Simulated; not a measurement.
One composition, many first guesses: SbF5, drawn as [F][Sb]([F])([F])([F])[F]. Multiplicity 1 throughout.

Atoms are numbered as in this geometry, which each start damages in one way:

```xyz
6

Sb    -0.0006     0.0006     0.0026
F      1.2717    -0.7726     1.1694
F     -1.2782     0.7800    -1.1565
F      0.2571     1.6885     0.8471
F      1.0718    -0.4779    -1.4951
F     -1.3219    -1.2186     0.6326
```
Charge 0, spin multiplicity 1.

Calculation: PBE/def2-TZVP with def2 ECPs, restricted as run.

|  | start | first stationary point | final structure | point group | ΔE (kcal/mol) |
|---|---|---|---|---|---|
| A | bond Sb1-F2 stretched by 1.4 A | minimum | same bonds | D3h | 0.0 |
| B | positions of Sb1 and F6 exchanged | minimum | same bonds | D3h | 0.0 |
| C | all coordinates scaled by 1.25 | minimum | same bonds | D3h | 0.0 |
| D | all coordinates scaled by 0.88 | minimum | same bonds | D3h | 0.0 |
| E | positions of Sb1 and F2 exchanged | not proven a minimum | complex of F3Sb + F2 (closest contact F···F 2.6 Å), FF.[F][Sb]([F])[F] | Cs | 90.4 |

ΔE is the electronic energy of the final structure above the lowest one found. Bonds are judged by distance (1.2 times the sum of covalent radii, 1.32 for bridging hydrogen, 1.5 where pieces are held stiffly; atoms across a flat four-ring of two O, N, S or halogen bridges, and doubly bridged s-block atoms, are not joined). These are local relaxations, not a global search.
E: Distances between the pieces and their soft modes are only loosely converged.
